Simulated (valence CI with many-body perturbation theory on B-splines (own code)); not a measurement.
**Ds³⁷⁺: what each term of the Hamiltonian does**

Computed by relativistic CI+MBPT: five valence electrons over a frozen Dirac-Fock core [Xe] 4f14, radial functions for each j: 7 s, 7 p, 8 d, 6 f, 4 g, 1 h, with the one-electron correlation potential Σ1, the two-electron term Σ2, the three-electron term Σ3, Breit, model QED; selected CI, second order for the rest (own B-spline code, finite nucleus).

No measured spectrum was set against this ion. As an estimate, large intervals hold to a few tenths of a per cent, small ones and those within an open d or f shell to about a per cent. The list stops below the first excitations out of the core. Only levels of the ground parity were solved; by the run's estimate the other parity begins above the list, which can be wrong where configurations are misplaced.

Each rung adds one term. CI alone is the Dirac-Coulomb CI over the frozen core; QED comes last and gives the full result, which names the levels. Energies are above (5d3/2^4 5d5/2) J=5/2 on the same rung, in eV.

Levels are named by their leading jj configuration (3d3/2^4 stands for four electrons in 3d with j = 3/2), which in mixed levels can hold well under half, so a name can repeat and another be missing. Letters in brackets count levels of one name in rising energy.

| Level | CI alone |
| --- | --- |
| (5d3/2^3 5d5/2^2) J=5/2 [a] | 30.652 |
| (5d3/2^3 5d5/2^2) J=7/2 [a] | 34.519 |
| (5d3/2^3 5d5/2^2) J=3/2 [a] | 34.848 |
| (5d3/2^3 5d5/2^2) J=11/2 | 35.657 |
| (5d3/2^3 5d5/2^2) J=9/2 | 37.022 |
| (5d3/2^3 5d5/2^2) J=5/2 [b] | 37.984 |
| (5d3/2^3 5d5/2^2) J=1/2 | 39.184 |
| (5d3/2^3 5d5/2^2) J=7/2 [b] | 39.415 |
| (5d3/2^3 5d5/2^2) J=3/2 [b] | 44.782 |
| (5d3/2^2 5d5/2^3) J=5/2 [a] | 64.594 |
| (5d3/2^2 5d5/2^3) J=7/2 [a] | 67.751 |
| (5d3/2^2 5d5/2^3) J=11/2 | 68.558 |
| (5d3/2^2 5d5/2^3) J=9/2 [a] | 68.864 |
| (5d3/2^2 5d5/2^3) J=1/2 [a] | 69.702 |
| (5d3/2^2 5d5/2^3) J=13/2 | 70.758 |
| (5d3/2^2 5d5/2^3) J=3/2 [a] | 70.272 |

(1) What do these energies become with core correlation, Breit and QED?

(2) How does the ionisation energy move along the ladder, and which term matters most?

## Answers

(1) (5d3/2^3 5d5/2^2) J=5/2 [a] 30.843 (+0.1911); (5d3/2^3 5d5/2^2) J=7/2 [a] 34.424 (-0.0943); (5d3/2^3 5d5/2^2) J=3/2 [a] 34.921 (+0.0732); (5d3/2^3 5d5/2^2) J=11/2 35.338 (-0.3193); (5d3/2^3 5d5/2^2) J=9/2 36.731 (-0.2912); (5d3/2^3 5d5/2^2) J=5/2 [b] 37.810 (-0.1740); (5d3/2^3 5d5/2^2) J=1/2 39.059 (-0.1253); (5d3/2^3 5d5/2^2) J=7/2 [b] 39.074 (-0.3410); (5d3/2^3 5d5/2^2) J=3/2 [b] 44.668 (-0.1141); (5d3/2^2 5d5/2^3) J=5/2 [a] 64.881 (+0.2875); (5d3/2^2 5d5/2^3) J=7/2 [a] 67.753 (+0.0017); (5d3/2^2 5d5/2^3) J=11/2 68.347 (-0.2114); (5d3/2^2 5d5/2^3) J=9/2 [a] 68.733 (-0.1310); (5d3/2^2 5d5/2^3) J=1/2 [a] 69.760 (+0.0579); (5d3/2^2 5d5/2^3) J=13/2 70.329 (-0.4290); (5d3/2^2 5d5/2^3) J=3/2 [a] 70.546 (+0.2737).

(2) CI alone 1287.3, + Σ1 1289.7, + Σ2 1292.2, + Σ3 1292.2, + Breit 1291.6, + QED 1291.6 eV. The largest step is Σ2, 2.6 eV, with Σ1 about as large (2.3). NIST lists 1290 ± 4 eV (theoretical).

The run behind this needed 5 min of wall time on one thread of Arm Neoverse V1. The host was shared with other jobs, which can slow a run.
